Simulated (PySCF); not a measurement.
C2H4BFO2. Atoms are numbered in the order given.

```xyz
10

O      1.6502    -1.1590    -0.0457
C      0.3741    -0.7552     0.3435
C     -0.8265    -0.9731    -0.6104
O     -1.3009     0.3970    -0.4890
B     -0.2121     0.7248     0.2515
F      0.1031     1.9377     0.6539
H      2.0184    -0.5112    -0.6530
H      0.1633    -1.2143     1.3243
H     -0.5222    -1.1911    -1.6459
H     -1.6065    -1.6802    -0.2889
```

Geometry: PBE0-D3(BJ)/def2-SVP. The structure was generated by enumeration; whether it is a known compound was not checked. One conformer was computed; it need not be the lowest.

Level of theory: PBE/pcSseg-1 run with PySCF.

GIAO shieldings, no solvent; atoms listed in one row are averaged. δ = σ(ref) − σ: ¹⁷O against H2O (σ = 334.3 ppm); ¹³C against TMS (σ = 182.0 ppm); ¹¹B against BF3 (σ = 83.9 ppm); ¹⁹F against CFCl3 (σ = 133.6 ppm); ¹H against TMS (σ = 31.49 ppm), references at their B3LYP-D3(BJ)/def2-TZVP geometries, non-relativistic.

```csv
nucleus,atoms,count,δ (ppm)
¹⁷O,O4,1,209.9
¹⁷O,O1,1,37.2
¹³C,C3,1,80.3
¹³C,C2,1,69.6
¹¹B,B5,1,15.8
¹⁹F,F6,1,-103.1
¹H,H10,1,4.77
¹H,H8,1,4.60
¹H,H9,1,4.26
¹H,H7,1,0.71
```
